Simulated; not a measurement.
Input (CCSD(T)/STO-3G):

Input:
```yaml
crystal:
  periodic: [false, false, false]
  atoms:
    - {symbol: O, position_ang: [1.45095573, -0.26773759, 0.00950262]}
    - {symbol: Si, position_ang: [0.00068057, 0.30200535, 0.00469886]}
    - {symbol: O, position_ang: [-1.45214674, -0.26077178, -0.01772562]}
basis:
  gaussian:
    orbitals: STO-3G
total_charge: -1
magnetization: {spin_polarized: true, initial_magnetization: 1}
correlation: {method: ccsd_t, electrons: outside_noble_gas}
```

Output:

```
WARN dft: RAYON_NUM_THREADS=1 ignored (pool sized by the plan → 1); use --threads N
Functional definition: HF
integrals: 0.00 GiB planned
235 factors; integrals over basis functions are off by at most 2.3e-5 eV
mean field: 0.05 GiB planned
mean field evaluation 1: about -11778.6139 eV, gradient 1.9e1 eV
mean field evaluation 2: about -11778.6656 eV, gradient 1.9e1 eV
mean field evaluation 4: about -11781.7685 eV, gradient 1.3e0 eV
mean field evaluation 8: about -11781.8033 eV, gradient 1.1e-2 eV
mean field evaluation 16: about -11781.8034 eV, gradient 5.1e-2 eV
mean field evaluation 32: about -11781.7380 eV, gradient 1.5e-1 eV
mean field evaluation 64: about -11781.8014 eV, gradient 1.5e-1 eV
mean field evaluation 96: about -11781.2374 eV, gradient 5.0e-4 eV
mean field evaluation 128: about -11778.8935 eV, gradient 2.1e0 eV
mean field evaluation 160: about -11778.4897 eV, gradient 6.3e-3 eV
mean field evaluation 192: about -11778.4902 eV, gradient 4.4e-1 eV
mean field evaluation 224: about -11770.8326 eV, gradient 6.7e-3 eV
mean field evaluation 256: about -11778.8094 eV, gradient 9.4e-1 eV
mean field evaluation 288: about -11779.2312 eV, gradient 3.5e-2 eV
mean field evaluation 320: about -11775.8821 eV, gradient 5.2e-2 eV
mean field evaluation 352: about -11778.9064 eV, gradient 8.3e-4 eV
mean field evaluation 384: about -11770.4933 eV, gradient 6.1e0 eV
mean field evaluation 416: about -11772.5244 eV, gradient 1.1e1 eV
mean field evaluation 448: about -11777.6342 eV, gradient 4.7e0 eV
mean field -11781.80377504 eV, -432.9733027392 hartree, gradient 1.9e-6 eV, S^2 0.778705; 17 other end points of the search recorded, 0 dependent functions left out
determinant -11781.80377504 eV, -432.9733027392 hartree, with singles and doubles -11786.02916511 eV, -433.1285829604 hartree
determinant -11781.80332065 eV, -432.9732860408 hartree, with singles and doubles -11786.03078724 eV, -433.1286425725 hartree
determinant -11781.23019832 eV, -432.9522241837 hartree, with singles and doubles -11784.24802428 eV, -433.0631272420 hartree
determinant -11779.89387120 eV, -432.9031150677 hartree, with singles and doubles -11783.67757813 eV, -433.0421637328 hartree
determinant -11779.78553222 eV, -432.8991336836 hartree, with singles and doubles -11783.68492664 eV, -433.0424337854 hartree
determinant -11779.23120320 eV, -432.8787624680 hartree, with singles and doubles -11781.68165148 eV, -432.9688147813 hartree
determinant -11778.90644132 eV, -432.8668276889 hartree, with singles and doubles -11783.15261380 eV, -433.0228716494 hartree
determinant -11778.49546125 eV, -432.8517244500 hartree, with singles and doubles -11781.64761882 eV, -432.9675641041 hartree
determinant -11778.48965273 eV, -432.8515109908 hartree, with singles and doubles -11781.72718826 eV, -432.9704882271 hartree
determinant -11781.80377504 eV, -432.9733027392 hartree, with singles and doubles -11786.03241755 eV, -433.1287024851 hartree
determinant -11781.80332065 eV, -432.9732860408 hartree, with singles and doubles -11786.03028054 eV, -433.1286239516 hartree
mean field evaluation 480: about -11781.8033 eV, gradient 6.1e-6 eV
7 core orbitals not correlated
reference -11781.80332065 eV, -432.9732860408 hartree; 9, 8 occupied and 3, 4 virtual orbitals, 235 factors
second order -4.13194983 eV of doubles, -0.00000000 eV of singles
coupled cluster: 0.04 GiB planned
cycle   1  -4.22695967 eV  change    2.2e-7 eV  update   1.0e-6
coupled cluster: 0.04 GiB planned
perturbative correction -0.65753425 eV, -0.0241639382 hartree
Total energy: -11786.68781457 eV, -433.1527878816 hartree
```

The CCSD(T) energy of this SiO₂⁻ doublet is built on the UHF solution at -432.973286 hartree, which is a saddle point with respect to orbital rotations. The stable UHF minimum lies just below it, at -432.973303 hartree. The T1 diagnostic on the reference used is 0.037.
